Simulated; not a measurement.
Reactions of AlFH₃NO, SMILES `[NH2][Al]([OH])[F]`.

Calculated with an electronic-structure code (gas phase, PBE0-D4/def2-TZVP geometries, no zero-point term in ΔE). CCSD(T)/CBS is the MP2 limit (def2-TZVPP, def2-QZVPP) plus CCSD(T) − MP2 in def2-TZVPP, frozen cores. This one scheme is used for every species. Functionals use def2-TZVPP. Elements past krypton have def2 core potentials. For Br, Ga, Mo, Sn outer-core shells are correlated without core-valence functions, which leaves a few kJ/mol of doubt a bond. Scalar relativity is left out up to krypton. Each species was taken in one conformer, which may not be the lowest.

| reaction | CCSD(T)/CBS(def2) (kJ/mol) |
| --- | --- |
| `[NH2][Al]([OH])[F]` + `FB[SiH2]Cl` → `[NH2][Al]([OH])[SiH2]Cl` + `FBF` | ? |
| `[NH2][Al]([OH])[F]` + `[F][Sn]([Cl])([Cl])[Cl]` → `[OH][Al]([F])[Cl]` + `[NH2][Sn]([F])([Cl])[Cl]` | 0 |
| `[NH2][Al]([OH])[F]` + `CC(=O)O[SiH3]` → `[NH2][Al]([F])[O][SiH3]` + acetic acid | ? |
| `[NH2][Al]([OH])[F]` + `F[CH2][GaH][SH]` → `[NH2][Al]([OH])[SH]` + `F[CH2][GaH][F]` | 82 |
| `[NH2][Al]([OH])[F]` + `C[O][Al]([F])[SH]` → `C[O][Al]([OH])[F]` + `[NH2][Al]([F])[SH]` | -1 |
| `[NH2][Al]([OH])[F]` + `[CH3][Mo]([CH3])(=[O])=[O]` → `[CH3][Al]([NH2])[OH]` + `[CH3][Mo](=[O])(=[O])[F]` | 43 |
| `[NH2][Al]([OH])[F]` + `O[SiH](F)[SiH3]` → `[NH2][Al]([F])[F]` + `O[SiH](O)[SiH3]` | ? |
| `[NH2][Al]([OH])[F]` + H₂S → `[OH][Al]([F])[SH]` + NH₃ | -23 |
| `[NH2][Al]([OH])[F]` + `B[SiH](C)Cl` → `[NH2][AlH][OH]` + `B[Si](C)(F)Cl` | 35 |
| `[NH2][Al]([OH])[F]` + `BO[SiH](C)Br` → `B[O][Al]([OH])[F]` + `C[SiH](N)Br` | -7 |

Q: Fill in the missing values. (Best estimate.)

A: The calculation gave: `[NH2][Al]([OH])[F]` + `FB[SiH2]Cl` → `[NH2][Al]([OH])[SiH2]Cl` + `FBF`: -15.1 kJ/mol; `[NH2][Al]([OH])[F]` + `CC(=O)O[SiH3]` → `[NH2][Al]([F])[O][SiH3]` + acetic acid: -31.4 kJ/mol; `[NH2][Al]([OH])[F]` + `O[SiH](F)[SiH3]` → `[NH2][Al]([F])[F]` + `O[SiH](O)[SiH3]`: -9.1 kJ/mol.

Largest T1 diagnostic: 0.025, for `[CH3][Mo]([CH3])(=[O])=[O]`, so its coupled-cluster energy is less sure.

Wall times of runs on species here (3 to 11 atoms): PBE0-D4/def2-TZVPP single point (31 runs), 0.25 to 4.4 s each on 2 to 4 threads; MP2/def2-QZVPP single point (23 runs), 5.5 to 41 s each on 2 to 4 threads; PBE0-D4/def2-TZVP relaxation (31 runs), 0.6 s to 7.6 min each on 2 to 4 threads, plus one NVIDIA H100 GPU for 2 of the runs; PBE0-D4/def2-TZVP vibrational analysis (26 runs), 2.9 s to 5 min each on 2 to 4 threads, plus one NVIDIA H100 GPU for one of the runs. They ran on various AMD EPYC, Arm Neoverse and Intel Xeon processors (where recorded). Some hosts and some GPUs were shared, so the times are rough. The program was a development build.
